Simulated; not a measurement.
Reactions of trimethylindium (TMIn) (`[CH3][In]([CH3])[CH3]`).

Isolated molecules relaxed with PBE0-D4/def2-TZVP; ΔE leaves out vibrations. CCSD(T)/CBS is the MP2 limit (def2-TZVPP, def2-QZVPP) plus CCSD(T) − MP2 in def2-TZVPP, frozen cores. This one scheme is used for every species. DFT in def2-TZVPP. Triplets are unrestricted, without spin–orbit coupling. def2 core potentials past Kr. For Br, In, Sc, Ti outer-core shells are correlated without core-valence functions, which leaves a few kJ/mol of doubt a bond. Scalar relativity is left out up to krypton. Each species was taken in one conformer, which may not be the lowest.

| reaction | ωB97M-V (eV) | CCSD(T)/CBS(def2) (eV) |
| --- | --- | --- |
| `[CH3][In]([CH3])[CH3]` + `CC1=CC(C(F)(F)F)=[O+][Ti-]([OH])([OH])([F])[O]1` → `CC1=CC(C(F)(F)F)=[O+][In-]([CH3])([CH3])[O]1` + `[CH3][Ti]([OH])([OH])[F]` | 0.05 | 0.02 |
| `[CH3][In]([CH3])[CH3]` + NH₃ → `[CH3][In]([CH3])[NH2]` + CH₄ | -0.49 | -0.52 |
| `[CH3][In]([CH3])[CH3]` + `CC1=CC(C(F)(F)F)=[O+][Ti-]([Cl])([Cl])([Cl])[O]1` → `CC1=CC(C(F)(F)F)=[O+][In-]([CH3])([CH3])[O]1` + `[CH3][Ti]([Cl])([Cl])[Cl]` | -0.13 | -0.13 |
| `[CH3][In]([CH3])[CH3]` + `O[SiH](O)Br` → `CO[SiH](O)Br` + `[CH3][InH][CH3]` | 0.76 | 0.84 |
| `[CH3][In]([CH3])[CH3]` + H₂ → `[CH3][InH][CH3]` + CH₄ | -0.50 | -0.42 |
| `[CH3][In]([CH3])[CH3]` + `C=C=N` → `C=C=NC` + `[CH3][InH][CH3]` | 0.45 | 0.51 |
| `[CH3][In]([CH3])[CH3]` → `[CH2]` (triplet) + `[CH3][InH][CH3]` | 4.75 | 4.79 |
| `[CH3][In]([CH3])[CH3]` + `C1=COCC1` → `[CH3][InH][CH3]` + `CC1C=COC1` | 0.15 | 0.20 |
| `[CH3][In]([CH3])[CH3]` + `CC(C)C` → `[CH3][In]([CH3])[C](C)(C)C` + CH₄ | 0.19 | 0.09 |
| `[CH3][In]([CH3])[CH3]` + `[OH][Sc]([F])[F]` → `C[O][Sc]([F])[F]` + `[CH3][InH][CH3]` | 0.73 | 0.79 |

Largest T1 diagnostic: 0.022, for `[CH3][Ti]([OH])([OH])[F]`.

Wall times of runs on species here (2 to 23 atoms): PBE0-D4/def2-TZVPP single point (22 runs), 0.05 to 5.5 s each on 2 to 11 threads, plus one NVIDIA H100 GPU for 4 of the runs; PBE0-D4/def2-TZVP vibrational analysis (16 runs), 0.15 s to 6 min each on 2 to 4 threads. They ran on various AMD EPYC, Arm Neoverse and Intel Xeon processors (where recorded). Some hosts and some GPUs were shared, so the times are rough. The program was a development build.
